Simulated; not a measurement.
Results of a calculation; reference values are marked as such.
Species: Dy4+. Configuration: [Xe] 4f8.

Code: a radial shooting solver on a logarithmic mesh with Libxc functionals. Model: scalar-relativistic Kohn-Sham, revPBE, spin-unpolarised, spherical densities, finite nucleus; Fermi nuclear charge, rms radius 5.2218 fm.

Energy parts (hartree):
| part | energy |
|---|---|
| total | -12153.2504 |
| kinetic | 13110.0184 |
| electron-nucleus | -29618.4793 |
| Hartree | 4616.6262 |
| exchange-correlation | -261.4157 |

Orbitals (lengths in bohr, moments of r in powers of bohr; <r^-3> diverges for s and p1/2; r(90%) holds 90 % of the orbital's charge):
1s: occ. 2; eigenvalue (hartree) -1973.639; r(90%) 0.0382; <r^2> 0.0006094; <r> 0.02112
2s: occ. 2; eigenvalue (hartree) -330.3474; r(90%) 0.139; <r^2> 0.009521; <r> 0.08978
2p: occ. 6; eigenvalue (hartree) -293.3448; r(90%) 0.129; <r^-3> 12800; <r^2> 0.007708; <r> 0.07946
3s: occ. 2; eigenvalue (hartree) -75.14585; r(90%) 0.344; <r^2> 0.06285; <r> 0.2345
3p: occ. 6; eigenvalue (hartree) -63.78452; r(90%) 0.349; <r^-3> 2723; <r^2> 0.06314; <r> 0.2334
3d: occ. 10; eigenvalue (hartree) -49.17179; r(90%) 0.330; <r^-3> 364.5; <r^2> 0.05284; <r> 0.2121
4s: occ. 2; eigenvalue (hartree) -16.47712; r(90%) 0.759; <r^2> 0.3153; <r> 0.5286
4p: occ. 6; eigenvalue (hartree) -12.72478; r(90%) 0.813; <r^-3> 615.0; <r^2> 0.3559; <r> 0.5595
4d: occ. 10; eigenvalue (hartree) -7.61073; r(90%) 0.907; <r^-3> 69.42; <r^2> 0.4237; <r> 0.6046
4f: occ. 8; eigenvalue (hartree) -2.01969; r(90%) 1.28; <r^-3> 10.29; <r^2> 0.7326; <r> 0.7618
5s: occ. 2; eigenvalue (hartree) -3.49650; r(90%) 1.78; <r^2> 1.739; <r> 1.246
5p: occ. 6; eigenvalue (hartree) -2.54701; r(90%) 2.06; <r^-3> 92.91; <r^2> 2.282; <r> 1.424
5d: occ. 0; eigenvalue (hartree) -1.38618; r(90%) 2.84; <r^-3> 6.550; <r^2> 4.164; <r> 1.911
6s: occ. 0; eigenvalue (hartree) -1.20480; r(90%) 3.92; <r^2> 8.656; <r> 2.794
6p: occ. 0; eigenvalue (hartree) -0.95820; r(90%) 4.52; <r^-3> 19.43; <r^2> 11.50; <r> 3.218

The highest occupied level is 4f at -54.959 eV. The electron density at the nucleus is 7.782e+05 e/bohr^3 (large components only).

Cost: the calculation behind this needed 0.19 s of wall time on one thread (processor not recorded).
